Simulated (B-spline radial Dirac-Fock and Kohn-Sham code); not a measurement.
Run log: Ac

ΔSCF core binding energies without Breit or QED terms, calculated with a B-spline atomic structure program. Keys: rel is the Hamiltonian (dirac, or spin-free x2c and nr, where L3 and M5 stand for the whole 2p and 3d shells), method is hf or an exchange,correlation pair (spin-unpolarised, also for the hole states), nuc the nuclear model, radius_factor scales its radius, rmax is the box in bohr, h the logarithmic mesh step, order the B-spline order, points the quadrature points per cell, c_factor scales the speed of light, and damp, ndamp, maxit and tol steer the iteration. The run stops when the commutator error falls below 10·tol·max(1, Z/10), or the numerical noise floor, and the energy has settled to about 1e-8 Ha; the virial ratio is −V/T.

Input (task.json):

```json
{"items": [{"Z": 89, "q": 0, "cfg": [[1, 0, 2], [2, 0, 2], [2, 1, 6], [3, 0, 2], [3, 1, 6], [3, 2, 10], [4, 0, 2], [4, 1, 6], [4, 2, 10], [4, 3, 14], [5, 0, 2], [5, 1, 6], [5, 2, 10], [6, 0, 2], [6, 1, 6], [6, 2, 1], [7, 0, 2]], "A": 227, "rrms": 5.6697, "do": "settings", "holes": ["K", "L3", "M5"],
  "settings": [{"rel": "dirac", "method": "hf", "nuc": "fermi", "radius_factor": 1.0, "rmax": 45.0, "h": 0.3, "order": 8, "points": 10, "c_factor": 2.0, "maxit": 60, "damp": 0.5, "ndamp": 3, "tol": 1e-08}]}]}
```

Command: `python xray2_run.py task.json out`

Ground-state iterations:

```
iter   energy (Ha)        error
   1   -24144.30994459  3.97e+00
   2   -24146.26256519  2.69e-01
   3   -24147.11561157  3.68e-02
   4   -24147.15471588  1.44e-02
   5   -24147.16014090  3.56e-03
   6   -24147.16083923  1.61e-03
   7   -24147.16096163  6.83e-04
   8   -24147.16098624  1.42e-04
   9   -24147.16098808  4.32e-05
  10   -24147.16098824  8.79e-06
  11   -24147.16098825  8.88e-07
```

The ground state converged in 11 iterations, with total energy -24147.16099 Ha, virial ratio 1.96435 and highest orbital energy -4.52 eV. ΔSCF binding energies: K (1s) 97013.6 eV, L3 (2p3/2) 15830.0 eV, M5 (3d5/2) 3305.7 eV.
